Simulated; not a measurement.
Reactions of C₂H₉NSSi (`CNC([SiH3])S`).

Gas-phase electronic energies from the program, PBE0-D4/def2-TZVP geometries. CBS: MP2 limit from def2 TZ/QZ plus the TZ coupled-cluster correction, frozen cores. This one scheme is used for every species. Double bonds are as drawn, so ΔE can hold a change between cis and trans. Functionals use def2-TZVPP. For Ti outer-core shells are correlated without core-valence functions, which leaves a few kJ/mol of doubt a bond. Scalar relativity is left out up to krypton. One conformer a species, not always the lowest.

```
                                                                                reaction  PBE-D4 (kJ/mol)  ωB97X-V (kJ/mol)  ωB97M-V (kJ/mol)  CCSD(T)/CBS(def2) (kJ/mol)
                       `CNC([SiH3])S` + `N=C1C[SiH2]1` → `[SiH3]/N=C1\C[SiH2]1` + `CNCS`              -34               -39               -38                         -38
             `CNC([SiH3])S` + `BN([SiH3])[SiH2]Cl` → `BN([SiH2][SiH3])[SiH2]Cl` + `CNCS`              -16                -8                -1                          -4
                                        `CNC([SiH3])S` + CH₃SH → `CSC([SiH3])S` + CH₃NH₂              -21               -15               -18                         -22
                                     `CNC([SiH3])S` + `BC=C` → `B/C=C/C` + `NC([SiH3])S`              -51               -47               -48                         -46
                      `CNC([SiH3])S` + `[CH3][AlH][SH]` → `[CH3][AlH][S][SiH3]` + `CNCS`              -64               -66               -64                         -66
                                                     `CNC([SiH3])S` + H₂ → `CNCS` + SiH₄              -21               -30               -26                         -24
                                             `CNC([SiH3])S` + `SS` → `[SiH3]SS` + `CNCS`              -61               -61               -60                         -61
                           `CNC([SiH3])S` + `BN(C)[SiH3]` → `BN(C)[SiH2][SiH3]` + `CNCS`              -16                -8                -2                          -5
`CNC([SiH3])S` + `[SH][Ti]([Cl])([Cl])[Cl]` → `C[S][Ti]([Cl])([Cl])[Cl]` + `NC([SiH3])S`              -25               -20               -22                         -26
              `CNC([SiH3])S` + `[OH][Al]([OH])[SH]` → `[OH][Al]([SH])[O][SiH3]` + `CNCS`              -99              -116              -114                        -115
```

Largest T1 diagnostic: 0.026, for `[SH][Ti]([Cl])([Cl])[Cl]`, so its coupled-cluster energy is less sure.

Wall-clock times of runs on species here (2 to 15 atoms): PBE-D4/def2-TZVPP single point (24 runs), 0.1 to 6.5 s each on 2 to 8 threads, plus one NVIDIA H100 GPU for one of the runs; wB97X-V/def2-TZVPP single point (24 runs), 0.15 to 17 s each on 2 to 8 threads, plus one NVIDIA H100 GPU for one of the runs; PBE0-D4/def2-TZVP relaxation (24 runs), 0.15 to 76 s each on 2 to 8 threads, plus one NVIDIA H100 GPU for one of the runs; PBE0-D4/def2-TZVP vibrational analysis (17 runs), 0.15 s to 4.5 min each on 2 to 8 threads. They ran on various AMD EPYC, Arm Neoverse and Intel Xeon processors (where recorded). Some hosts and some GPUs were shared, and the program was a development build.
